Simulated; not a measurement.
Start from `C[Se]C(O)F` and change one atom or group to get `C=CC(O)F`.

PBE0-D4/def2-TZVP geometries, multiplicity 1. Each molecule was computed in one conformer, which needn't be the lowest.

Scalar relativity is left out up to krypton.

```
                                          property  `C[Se]C(O)F`
size of the dipole moment (ωB97M-V/def2-TZVPP) / D          3.06
               HOMO energy (B3LYP/def2-TZVPP) / eV         -6.22
           HOMO–LUMO gap (ωB97M-V/def2-TZVPP) / eV         10.58
             HOMO energy (ωB97M-V/def2-TZVPP) / eV         -8.65
               LUMO energy (B3LYP/def2-TZVPP) / eV         -0.19
             LUMO energy (ωB97M-V/def2-TZVPP) / eV          1.93
```

Task: Give the same properties after the change, and the shifts. (Estimate.)

Result: the program gave:
| property | `C=CC(O)F` | shift |
| --- | --- | --- |
| size of the dipole moment (ωB97M-V/def2-TZVPP) / D | 2.10 | -0.96 |
| HOMO energy (B3LYP/def2-TZVPP) / eV | -8.09 | -1.87 |
| HOMO–LUMO gap (ωB97M-V/def2-TZVPP) / eV | 12.31 | 1.73 |
| HOMO energy (ωB97M-V/def2-TZVPP) / eV | -10.60 | -1.95 |
| LUMO energy (B3LYP/def2-TZVPP) / eV | -0.68 | -0.49 |
| LUMO energy (ωB97M-V/def2-TZVPP) / eV | 1.71 | -0.22 |

With PBE0 the HOMO falls by 1.88 eV and the LUMO falls by 0.51 eV, so the gap widens by about 1.37 eV. PBE moves the HOMO by -1.90 eV and ωB97M-V by -1.95 eV. Dipoles are sizes alone; their direction can turn.

B3LYP here is the variant with VWN-RPA as its local correlation; programs differ in this.

Spin–orbit coupling is left out; it splits and shifts lone-pair levels of the heavy atoms by tenths of an eV.

Positive LUMOs are unbound, so they and the gaps depend on the basis.

Wall-clock times of runs on species here (10 atoms): PBE0-D4/def2-TZVPP single point (2 runs), 1.6 to 6.5 s each; wB97M-V/def2-TZVPP single point (2 runs), 7 to 13 s each; PBE0-D4/def2-TZVP relaxation (2 runs), 18 to 41 s each. They ran on 4 threads of Arm Neoverse V2. The hosts were shared, and the program was a development build.
